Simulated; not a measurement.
`O=CB(O)O` and `OB(O)O[SiH3]` differ in one atom or group.

PBE0-D4/def2-TZVP geometries, multiplicity 1. Each molecule was computed in one conformer, which needn't be the lowest.

```tsv
property	`O=CB(O)O`
HOMO–LUMO gap (ωB97M-V/def2-TZVPP) / eV	10.18
HOMO energy (B3LYP/def2-TZVPP) / eV	-7.24
HOMO–LUMO gap (PBE/def2-TZVPP) / eV	2.75
LUMO energy (ωB97M-V/def2-TZVPP) / eV	0.34
LUMO energy (PBE/def2-TZVPP) / eV	-3.09
HOMO energy (PBE0/def2-TZVPP) / eV	-7.46
```

(1) Give the same properties after the change, and the shifts. (Best estimate.)

Results:

(1) The program gave:
```tsv
property	`OB(O)O[SiH3]`	shift
HOMO–LUMO gap (ωB97M-V/def2-TZVPP) / eV	12.91	2.73
HOMO energy (B3LYP/def2-TZVPP) / eV	-8.73	-1.49
HOMO–LUMO gap (PBE/def2-TZVPP) / eV	6.75	4.00
LUMO energy (ωB97M-V/def2-TZVPP) / eV	1.65	1.31
LUMO energy (PBE/def2-TZVPP) / eV	-0.70	2.39
HOMO energy (PBE0/def2-TZVPP) / eV	-8.95	-1.49
```

With PBE0 the HOMO falls by 1.49 eV and the LUMO rises by 2.14 eV, so the gap widens by about 3.63 eV. PBE moves the HOMO by -1.62 eV and ωB97M-V by -1.41 eV. The zero-point energy changes by 29.8 kJ/mol with +6 modes.

B3LYP here is the variant with VWN-RPA as its local correlation; programs differ in this.

Positive LUMOs are unbound, so they and the gaps depend on the basis.

Wall-clock times of runs on species here (8 to 10 atoms): PBE0-D4/def2-TZVPP single point (2 runs), 1.8 to 2.5 s each; PBE0-D4/def2-TZVP vibrational analysis (2 runs), 63 s to 1.9 min each. They ran on 2 to 4 threads of Arm Neoverse V1 or Intel Xeon 6975P-C. The hosts were shared, and the program was a development build.
